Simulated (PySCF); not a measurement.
Species: C3H4F2Si.
Atom-mapped SMILES: `[F:1][CH2:2][C:3]#[C:4][SiH2:5][F:6]` (hydrogens: H7, H8 on C2; H9, H10 on Si5)

Computed by this run: PySCF 2.14.0, PBE0-D3(BJ)/def2-SVP geometry optimisation, gas phase; density fitting, grid level 1; the optimiser is geomeTRIC in internal coordinates, started from a GFN2-xTB structure with every atom displaced at random (about 0.01 Å).

At the end of the run (lengths in Å): Si5–H10 1.485, C3≡C4 1.218, Si5–F6 1.623, C2–C3 1.458, C2–H8 1.104, F1–C2 1.367, C4–Si5 1.825, C3–C4–Si5 179.9°, C2–C3–C4 178.9°, F1–C2–C3 111.9°, C4–Si5–F6 108.3°.

Question: These geometries were met on the way; a selection of coordinates is given. Order them by energy above the end point, lowest first.
A. Si5–H10 1.485, C3≡C4 1.218, Si5–F6 1.624, C2–C3 1.458, C2–H8 1.104, F1–C2 1.368, C4–Si5 1.825, C3–C4–Si5 179.9°, C2–C3–C4 179.1°, F1–C2–C3 111.9°, C4–Si5–F6 108.2°
B. Si5–H10 1.443, C3≡C4 1.258, Si5–F6 1.598, C2–C3 1.435, C2–H8 1.081, F1–C2 1.348, C4–Si5 1.809, C3–C4–Si5 179.7°, C2–C3–C4 178.5°, F1–C2–C3 110.5°, C4–Si5–F6 106.9°
C. Si5–H10 1.482, C3≡C4 1.224, Si5–F6 1.626, C2–C3 1.460, C2–H8 1.106, F1–C2 1.371, C4–Si5 1.825, C3–C4–Si5 162.9°, C2–C3–C4 165.9°, F1–C2–C3 112.4°, C4–Si5–F6 108.8°
D. Si5–H10 1.487, C3≡C4 1.217, Si5–F6 1.621, C2–C3 1.458, C2–H8 1.103, F1–C2 1.363, C4–Si5 1.827, C3–C4–Si5 173.7°, C2–C3–C4 178.3°, F1–C2–C3 112.2°, C4–Si5–F6 109.4°

Answer: A (0.000 eV), D (0.011 eV), C (0.090 eV), B (0.188 eV).

```json
{"step": "7", "E above end (eV)": "0.000", "rms distance from the end, all atoms (Å)": "0.002", "largest force (eV/Å)": "0.036", "rms shift of all bonds from the end (Å)": "0.000"}
{"step": "3", "E above end (eV)": "0.011", "rms distance from the end, all atoms (Å)": "0.066", "largest force (eV/Å)": "0.203", "rms shift of all bonds from the end (Å)": "0.002"}
{"step": "1", "E above end (eV)": "0.090", "rms distance from the end, all atoms (Å)": "0.092", "largest force (eV/Å)": "0.885", "rms shift of all bonds from the end (Å)": "0.003"}
{"step": "0", "E above end (eV)": "0.188", "rms distance from the end, all atoms (Å)": "0.045", "largest force (eV/Å)": "4.755", "rms shift of all bonds from the end (Å)": "0.026"}
```

Rows stand in the order of the answer.

Time and hardware: the PBE0-D3(BJ)/def2-SVP geometry optimisation behind this (10 atoms in its input) needed 38 s of wall time on one thread of Arm Neoverse V1, with a peak memory of 0.43 GiB. The host was shared, so the time is rough.
